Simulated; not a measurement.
Consider the ligand exchange at a B–C bond: `CB(C)Cl` + HCl → `CB(Cl)Cl` + CH₄.

Gas-phase electronic energies from the program, PBE0-D4/def2-TZVP geometries. CCSD(T)/CBS adds triple-zeta CCSD(T) − MP2 to the extrapolated MP2 energy (def2 sets, frozen cores). This one scheme is used for every species. DFT in def2-TZVPP.

`CB(C)Cl`:

Cartesian coordinates in Å:
```
C 1.188 0.668 -0.275
B -0.247 0.089 -0.454
C -0.992 -0.738 0.635
Cl -1.081 0.390 -1.987
H 1.789 0.088 0.430
H 1.078 1.669 0.165
H 1.734 0.795 -1.211
H -2.079 -0.674 0.575
H -0.729 -1.793 0.473
H -0.661 -0.493 1.648
```

HCl:

```xyz
2

Cl    0.467    0.409   -0.151
H    -0.467   -0.409    0.151
```

`CB(Cl)Cl`:

Z-matrix (Å, degrees):
```
C
B 1 1.552
H 1 1.098 2 107.7
H 1 1.091 2 112.5 3 117.4
H 1 1.091 2 112.5 3 -117.5
Cl 2 1.751 1 121.2 3 -88.9
Cl 2 1.751 1 121.2 3 89.1
```

CH₄:

Z-matrix (Å, degrees):
```
C
H 1 1.090
H 1 1.090 2 109.5
H 1 1.090 2 109.5 3 -120.0
H 1 1.090 2 109.5 3 120.0
```

(1) Is it downhill or uphill in electronic energy at CCSD(T)/CBS, and by how much? (An estimate is asked.)

(2) What do these levels give: LDA (SPW92), PBE-D4, PBE0-D4, BHLYP-D4, PBE, revPBE, BLYP, r2SCAN, MP2/def2-SVP, CCSD/def2-SVP, CCSD(T)/def2-SVP, MP2/def2-TZVPP? (Best estimate.)

Largest T1 diagnostic among the species: 0.011.

## Answers

(1) The calculation gave: Downhill: ΔE = -83.9 kJ/mol.

(2) The program gave: LDA (SPW92) -83.7, PBE-D4 -87.6, PBE0-D4 -85.5, BHLYP-D4 -86.1, PBE -87.9, revPBE -89.0, BLYP -89.1, r2SCAN -89.4, MP2/def2-SVP -100.2, CCSD/def2-SVP -95.1, CCSD(T)/def2-SVP -96.8, MP2/def2-TZVPP -89.5 kJ/mol.

From BLYP to BHLYP (50 % exact exchange), in def2-TZVPP and without D4, ΔE moves by +3.6 kJ/mol. Leaving LDA and LC-ωPBE aside and taking each functional with its dispersion term where it has one, the values, not all of them listed here, spread over 4.8 kJ/mol, from B97M-V to CAM-B3LYP-D4. LDA lies +4.2 kJ/mol from PBE without D4.

Wall-clock times of runs on species here (2 to 10 atoms): CCSD(T)/def2-SVP single point (4 runs), 0.1 to 1.9 s each; BHLYP-D4/def2-TZVPP single point (4 runs), 0.25 to 2 s each; B97M-V/def2-TZVPP single point (4 runs), 0.7 to 7 s each; PBE0-D4/def2-TZVP vibrational analysis (4 runs), 1.5 to 86 s each. They ran on 2 to 4 threads of Arm Neoverse V1 (where recorded). Some hosts were shared, so the times are rough. The program was a development build.
